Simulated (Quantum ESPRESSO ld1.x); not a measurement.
Question: Species: Pu18+. Configuration: [Xe] 4f14 5d6 6s2 (not the ground configuration). Calculated with ld1.x of Quantum ESPRESSO 7.5: Dirac Kohn-Sham, BLYP, spin-unpolarised, spherical densities, point nucleus; open shells fill j = l - 1/2 first.

Spin-orbit splittings of the eigenvalues, e(l+1/2) - e(l-1/2), with zeta = 2 splitting/(2l+1) and mean radii in bohr:

| shell | occ. | splitting (eV) | zeta (eV) | <r> j=l-1/2 | <r> j=l+1/2 |
|---|---|---|---|---|---|
| 2p | 6 | ? | ? | 0.04412 | 0.05463 |
| 3p | 6 | 989.4 | 659.6 | 0.1336 | 0.1524 |
| 3d | 10 | 198.2 | 79.28 | 0.1313 | 0.1368 |
| 4p | 6 | 262.1 | 174.8 | 0.3062 | 0.3430 |
| 4d | 10 | 48.02 | 19.21 | 0.3383 | 0.3491 |
| 4f | 14 | 12.86 | 3.675 | 0.3348 | 0.3400 |
| 5p | 6 | 69.58 | 46.39 | 0.6431 | 0.7095 |
| 5d | 6 | 11.64 | 4.654 | 0.7600 | 0.7792 |

Estimate the 2p splitting.

Answer: 4266 eV (zeta = 2844 eV).

Cost: the run behind this took 0.77 s of wall time on one thread (processor not recorded).
